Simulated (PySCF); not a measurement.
All values below come from PBE-D3(BJ)/def2-TZVP // BP86-D3(BJ)/def2-SVP in PySCF 2.14.0. Gas-phase values, no solvent. One relaxed conformer stands for a flexible species; it need not be the lowest. 

Reference species: [Zr(formamidinato)(OH)3] (neutral, multiplicity 1).

```json
{
 "mean_distance_from_the_central_atom_to_its_bonded_neighbours": "2.194 Å",
 "LUMO": "-1.19 eV"
}
```

Changed species: [Zr(formamidinato)(F)3] (X = F; the reference has X = OH).

Question: What does the change do to the mean distance from the central atom to its bonded neighbours and LUMO?

Answer: the mean distance from the central atom to its bonded neighbours drops by 0.033 Å, to 2.161 Å; the LUMO decreases by 1.11 eV, to -2.30 eV.
